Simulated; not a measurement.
ClGaH$_{3}$OSi (`[SiH3][O][Ga][Cl]`) radical. Charge 0, multiplicity 2.

| atom | x (Å) | y (Å) | z (Å) |
| --- | --- | --- | --- |
| Si1 | -0.7017 | 0.8261 | 0.4531 |
| O2 | 0.4149 | -0.1198 | -0.2839 |
| Ga3 | 0.8363 | -1.8371 | -0.5095 |
| Cl4 | 2.5916 | -2.2416 | -1.7026 |
| H5 | -1.7127 | 0.0020 | 1.1738 |
| H6 | -1.4000 | 1.6535 | -0.5643 |
| H7 | -0.0285 | 1.7168 | 1.4334 |

Question: List the harmonic frequencies (cm⁻¹, unscaled) at PBE0-D4/def2-TZVP. (An estimate is asked.)

Answer: the program gave: 26, 55, 67, 150, 391, 491, 719, 732, 954, 956, 979, 1013, 2201, 2226, 2227.

Question: Is this a minimum?

Answer: Yes, all 15 modes are real.

Question: Give the ideal-gas thermochemistry at 298.15 K and 1 bar (rigid rotor, harmonic oscillator; point group Cs, symmetry number 1).

Answer: Zero-point energy 78.9 kJ/mol; H(298) − E = 99.5 kJ/mol; entropy 377.6 J/(mol·K), of which translation 171.5, rotation 115.3, vibration 85.1, electronic 5.8; G(298) − E = -13.1 kJ/mol. Modes under 100 cm⁻¹ are hindered rotations or soft bends, so the harmonic entropy is rough.

Question: And at 400, 500, 600, 800 and 1000 K?

Answer: 
```
T (K)  H − E (kJ/mol)  S (J/mol/K)  G − E (kJ/mol)
  400           109.4        406.1           -53.1
  500           120.2        430.2           -94.9
  600           131.8        451.3          -139.0
  800           156.8        487.2          -233.0
 1000           183.6        517.1          -333.5
```

Wall times of runs on this molecule (7 atoms): PBE0-D4/def2-TZVP vibrational analysis, 79 s; PBE0-D4/def2-TZVP relaxation, 97 s. They ran on 4 threads of Intel Xeon Platinum 8375C. The hosts were shared, and the program was a development build.
